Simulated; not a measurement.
The numbers below are computed, except where a source is named.
All-electron atom: Ac in [Rn] 6d0.5 7s1.5 7p1 (fractional occupations, a model configuration). Level of theory: Dirac Kohn-Sham, PBE, spin-unpolarised, spherical densities, point nucleus; open shells are shared between the two j in proportion to 2j + 1 (a radial shooting solver on a logarithmic mesh with Libxc functionals). Some entries of the table are withheld. Estimate them.

| orbital | occ. | eigenvalue (Ry) | r(max) (bohr) | <r> (bohr) |
|---|---|---|---|---|
| 1s1/2 | 2 | -7856.479 | 0.008600 | 0.01432 |
| 2s1/2 | 2 | -1448.855 | 0.05100 | 0.05941 |
| 2p1/2 | 2 | -1395.230 | 0.03671 | 0.04832 |
| 2p3/2 | 4 | -1156.255 | 0.04527 | 0.05815 |
| 3s1/2 | 2 | -361.2995 | 0.1438 | 0.1545 |
| 3p1/2 | 2 | -337.0295 | 0.1334 | 0.1455 |
| 3p3/2 | 4 | -282.4585 | 0.1504 | 0.1632 |
| 3d3/2 | 4 | -243.7004 | 0.1160 | 0.1410 |
| 3d5/2 | 6 | -232.4491 | 0.1206 | 0.1463 |
| 4s1/2 | 2 | (1) | 0.3208 | 0.3374 |
| 4p1/2 | 2 | -79.04305 | 0.3172 | 0.3365 |
| 4p3/2 | 4 | -65.06471 | 0.3507 | 0.3724 |
| 4d3/2 | 4 | (2) | 0.3393 | 0.3710 |
| 4d5/2 | 6 | (3) | 0.3491 | 0.3819 |
| 4f5/2 | 6 | -22.49436 | 0.3000 | 0.3761 |
| 4f7/2 | 8 | -21.84212 | 0.3043 | 0.3817 |
| 5s1/2 | 2 | -19.35459 | 0.6750 | 0.7148 |
| 5p1/2 | 2 | -15.29432 | 0.6979 | 0.7480 |
| 5p3/2 | 4 | -12.16031 | 0.7700 | 0.8281 |
| 5d3/2 | 4 | -6.25735 | 0.8440 | (4) |
| 5d5/2 | 6 | -5.80391 | 0.8685 | (5) |
| 6s1/2 | 2 | -3.09529 | 1.465 | 1.601 |
| 6p1/2 | 2 | (6) | 1.612 | (7) |
| 6p3/2 | 4 | (8) | 1.805 | (9) |
| 7s1/2 | 1.5 | -0.35653 | 3.689 | 4.216 |
| 6d3/2 | 0.2 | -0.26984 | 2.519 | 3.258 |
| 6d5/2 | 0.3 | -0.23819 | 2.635 | 3.432 |
| 7p1/2 | 0.333333 | -0.16750 | 4.605 | 5.386 |
| 7p3/2 | 0.666667 | -0.12487 | 5.205 | 6.119 |

Answer. 
(1) 4s1/2 eigenvalue (Ry): -89.84849
(2) 4d3/2 eigenvalue (Ry): -47.75909
(3) 4d5/2 eigenvalue (Ry): -45.16930
(4) 5d3/2 <r> (bohr): 0.9450
(5) 5d5/2 <r> (bohr): 0.9745
(6) 6p1/2 eigenvalue (Ry): -1.96922
(7) 6p1/2 <r> (bohr): 1.803
(8) 6p3/2 eigenvalue (Ry): -1.47141
(9) 6p3/2 <r> (bohr): 2.035

The calculation behind this took 0.21 s (wall time) on one thread (processor not recorded).
